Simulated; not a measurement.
All-electron atom: Ga+ in [Ar] 3d10 4s2.

Method: scalar-relativistic Kohn-Sham, MS2 meta-GGA, spin-polarised, spherical densities, finite nucleus; meta-GGA in the generalised Kohn-Sham scheme; Fermi nuclear charge, rms radius 3.9973 fm; computed with a radial shooting solver on a logarithmic mesh with Libxc functionals.

Energy parts (eV):
| part | energy |
|---|---|
| total | -52892.562 |
| kinetic | 53792.966 |
| electron-nucleus | -127214.819 |
| Hartree | 22578.754 |
| exchange-correlation | -2049.463 |

Orbitals (lengths in bohr, moments of r in powers of bohr; <r^-3> diverges for s and p1/2; r(max) is where P^2 peaks):
| orbital | occ. | eigenvalue (eV) | r(max) | <1/r> | <r^-3> |
|---|---|---|---|---|---|
| 1s | 2 | -10256.90 | 0.03178 | 31.32 | - |
| 2s | 2 | -1278.974 | 0.1820 | 6.865 | - |
| 2p | 6 | -1110.690 | 0.1467 | 6.712 | 889.1 |
| 3s | 2 | -160.2031 | 0.5644 | 2.184 | - |
| 3p | 6 | -109.0268 | 0.5680 | 2.026 | 116.4 |
| 3d | 10 | -27.4693 | 0.5359 | 1.648 | 11.63 |
| 4s | 2 | -16.3493 | 1.851 | 0.5823 | - |

The highest occupied level is 4s at -16.349 eV. Summed over all electrons, <r^2> = 24.43 bohr^2, which gives a Langevin (diamagnetic) susceptibility term of -19.3 x 10^-6 cm^3/mol. The electron density at the nucleus is 2.856e+04 e/bohr^3 (large components only). The density falls to 0.001 e/bohr^3 at r = 3.74 bohr. For comparison, the ionisation energy in NIST's Atomic Spectra Database is 20.515 eV (measured). In exact Kohn-Sham theory the highest level is minus the ionisation energy, but local and semilocal functionals leave it too shallow, through self-interaction and a potential that decays too fast; potentials with the right tail come closer.

Run time: the calculation behind this took 0.11 s on one thread (processor not recorded).
